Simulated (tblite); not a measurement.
Species: C₆H₃ClNO (doublet state).
Atom-mapped SMILES: `[CH3:1][C:2]#[C:3][c:4]1[c:5][c:6]([Cl:7])[o:8][n:9]1` (hydrogens: H10, H11, H12 on C1)

A start from a force field or distance geometry was refined with GFN2-xTB geometry optimisation, gas phase in tblite. Values at the start:

```tsv
coordinate	start
C1–C2	1.497 Å
C1–H10	1.085 Å
C2≡C3	1.193 Å
C3–C4	1.450 Å
C4–C5	1.386 Å
C4–N9	1.345 Å
C5–C6	1.403 Å
C6–Cl7	1.736 Å
C6–O8	1.303 Å
O8–N9	1.313 Å
C3–C4–C5	126.4°
C3–C4–N9	128.6°
C4–C5–C6	108.4°
C5–C4–N9	104.9°
C5–C6–Cl7	123.8°
C5–C6–O8	104.7°
C6–O8–N9	112.4°
Cl7–C6–O8	131.5°
```

**Question.** How do these coordinates change at the GFN2-xTB level?

**Answer.** 
| coordinate | GFN2-xTB (Å or °) | change |
| --- | --- | --- |
| C1–C2 | 1.439 | -0.058 |
| O8–N9 | 1.364 | +0.051 |
| C3–C4 | 1.401 | -0.049 |
| C6–Cl7 | 1.689 | -0.047 |
| C6–O8 | 1.346 | +0.043 |
| C5–C6 | 1.361 | -0.042 |
| C4–N9 | 1.315 | -0.030 |
| C4–C5 | 1.412 | +0.026 |
| C2≡C3 | 1.204 | +0.011 |
| C1–H10 | 1.089 | +0.004 |
| Cl7–C6–O8 | 118.4 | -13.1 |
| C5–C6–Cl7 | 132.1 | +8.3 |
| C3–C4–N9 | 123.2 | -5.4 |
| C6–O8–N9 | 107.4 | -5.0 |
| C5–C6–O8 | 109.5 | +4.8 |
| C5–C4–N9 | 108.1 | +3.2 |
| C4–C5–C6 | 105.5 | -2.9 |
| C3–C4–C5 | 128.8 | +2.4 |

The energy falls by 10.9 kcal/mol over 34 L-BFGS steps, the largest force on an atom goes from 3.10 to 0.008 eV/Å, and the atoms move by 0.115 Å rms after alignment. The bond that changes most is C1–C2 (ends: carbon bonded to C and 3 H; carbon bonded to 2 C), which shortens by 0.058 Å. Bonds longer at the end by more than 0.005 Å: 4 of 12; shorter: 7. Rotational constants go from 5453, 544.2, 496.6 to 6586, 549.1, 508.5 MHz.

GFN2-xTB frequencies show an imaginary mode (32i cm⁻¹), so the point is no minimum at that level.

These are computed values.

Wall-clock times with 12 atoms in the input: GFN2-xTB geometry optimisation, 0.33 s; GFN2-xTB harmonic vibrations run, 0.59 s. They ran on one thread of Intel Xeon at 2.7 GHz. The times give a sense of scale, and aren't a controlled comparison. The hosts were shared with other jobs.
